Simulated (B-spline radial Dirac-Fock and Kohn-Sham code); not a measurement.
Calculated with a radial atomic solver, using relaxed Dirac-Fock hole states (ΔSCF) with Breit and QED corrections and a finite nucleus. Free neutral atoms.

Task: Order these X-ray lines by photon energy, lowest first.
A. Ta Kα2
B. Pb Kβ2'
C. Tm Kα1
D. Np Kα2
E. Rn Kβ3
F. U Kβ2'

Result: C (50738.6 eV), A (56273.7 eV), B (87349.6 eV), E (94233.9 eV), D (97063.3 eV), F (114540.7 eV).
